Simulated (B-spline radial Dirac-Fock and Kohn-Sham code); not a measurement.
## Compton profile of Pa³¹⁺

System: Pa³¹⁺ in the configuration [Kr] 4d10 4f14.

Level of theory: the impulse approximation on configuration-average Dirac-Fock orbitals; a radial atomic solver. pz is in atomic units of momentum; subshell profiles are per electron, for a selection of subshells; open shells are spread over both j values by their weights.

```tsv
pz	J total	J 2s1/2	J 3p1/2	J 3d3/2	J 4f7/2
0	2.681	0.0271	0.0345	0.0246	0.0464
0.6	2.675	0.0271	0.0345	0.0246	0.0464
0.8	2.669	0.0270	0.0345	0.0246	0.0464
1	2.662	0.0270	0.0345	0.0246	0.0464
1.2	2.654	0.0270	0.0345	0.0246	0.0464
1.4	2.643	0.0269	0.0345	0.0246	0.0464
1.6	2.631	0.0269	0.0345	0.0246	0.0464
1.8	2.618	0.0268	0.0345	0.0246	0.0464
2	2.602	0.0268	0.0345	0.0246	0.0464
2.5	2.555	0.0266	0.0344	0.0246	0.0464
3	2.496	0.0263	0.0343	0.0246	0.0463
4	2.339	0.0258	0.0340	0.0246	0.0459
5	2.136	0.0251	0.0333	0.0246	0.0446
7	1.656	0.0233	0.0307	0.0243	0.0381
10	1.039	0.0200	0.0241	0.0228	0.0230
15	0.5223	0.0139	0.0114	0.0174	0.00679
20	0.2980	0.00854	0.00397	0.0108	0.00178
30	0.1196	0.00252	0.00127	0.00304	0.000137
40	0.05751	0.000869	0.00117	0.000780	1.43e-05
60	0.01894	0.000643	0.000492	6.65e-05	< 1e-6
100	0.004458	0.000327	6.42e-05	1.70e-06	< 1e-6
```

J(0) = 2.681. The 4f7/2 subshell gives the largest part, 14 %.

Mean momentum ⟨p⟩ by subshell (a.u.): 1s1/2 109, 2s1/2 38.8, 2p1/2 50.4, 2p3/2 40.8, 3s1/2 19.3, 3p1/2 23.0, 3p3/2 20.1, 3d3/2 24.2, 3d5/2 23.3, 4s1/2 10.4, 4p1/2 11.7, 4p3/2 10.6, 4d3/2 11.9, 4d5/2 11.6, 4f5/2 12.7, 4f7/2 12.6.

Values without a named source are computed, but for edge energies of neutral atoms, which are taken from tables.
